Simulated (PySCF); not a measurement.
**How methods differ on the ionisation energy of Bk⁶⁷⁺**

Bk⁶⁷⁺ [Ar] 3d10 4s2 → Bk⁶⁸⁺ [Ar] 3d10 4s1 [4s1/2^1, M_J = 1/2], as a difference of total energies. Computed with PySCF 2.14 in an uncontracted even-tempered set (15 s from 13 bohr⁻², ratio 2.8; 14 p from 17 bohr⁻², ratio 2.8; 8 d from 30 bohr⁻², ratio 2.8; 4 f from 67 bohr⁻², ratio 3), with the two-component X2C-1e Hamiltonian. Correlated levels: [Ne] frozen; the 76 highest virtual spinors dropped. "Screened" scales the spin-orbit matrix elements by Boettger's factors to mimic the two-electron term; Breit and QED terms are absent.

```json
{"method": "GHF (spin-free)", "ionisation energy (eV)": "5239.6"}
{"method": "GMP2 (spin-free)", "ionisation energy (eV)": "5242.3"}
{"method": "GHF (screened spin-orbit)", "ionisation energy (eV)": "5237.7"}
{"method": "GMP2 (screened spin-orbit)", "ionisation energy (eV)": "5240.7"}
```

Problem. How much does correlation contribute at GMP2 (screened spin-orbit)?

Solution. 5240.7 − (5237.7) = 3.0 eV, measured against GHF (screened spin-orbit).

Breit and QED terms and the two-electron picture change are absent.

For comparison: 5270 ± 40 eV (theoretical estimate listed by NIST; NIST Atomic Spectra Database, ionization energies).
